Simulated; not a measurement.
V+, 22 electrons, occupied as [Ar] 3d4.

Method: Dirac Kohn-Sham, BLYP, spin-unpolarised, spherical densities, point nucleus; open shells are shared between the two j in proportion to 2j + 1; computed with a radial shooting solver on a logarithmic mesh with Libxc functionals.

Energy parts (Ry):
part                       energy
total                 -1898.06480
kinetic                1918.52504
electron-nucleus      -4514.90759
Hartree                 789.21375
exchange-correlation    -90.89600

Orbitals (lengths in bohr, moments of r in powers of bohr; r(max) is where P^2 peaks; r(90%) holds 90 % of the orbital's charge):
orbital	occ.	eigenvalue (Ry)	<r^2>	r(90%)	r(max)
1s1/2	2	-394.6160	0.005935	0.119	0.04349
2s1/2	2	-44.46147	0.1123	0.479	0.2556
2p1/2	2	-37.52027	0.09137	0.448	0.2064
2p3/2	4	-36.99742	0.09311	0.452	0.2086
3s1/2	2	-5.36977	1.055	1.43	0.8210
3p1/2	2	-3.50355	1.239	1.59	0.8432
3p3/2	4	-3.44346	1.261	1.60	0.8500
3d3/2	1.6	-0.66660	3.304	2.81	0.9144
3d5/2	2.4	-0.66232	3.336	2.82	0.9172

The highest occupied level is 3d5/2 at -9.011 eV. Summed over all electrons, <r^2> = 23.72 bohr^2, which gives a Langevin (diamagnetic) susceptibility term of -18.8 x 10^-6 cm^3/mol. The density falls to 0.001 e/bohr^3 at r = 3.70 bohr.

The calculation behind this took 0.13 s of wall time on one thread (processor not recorded).
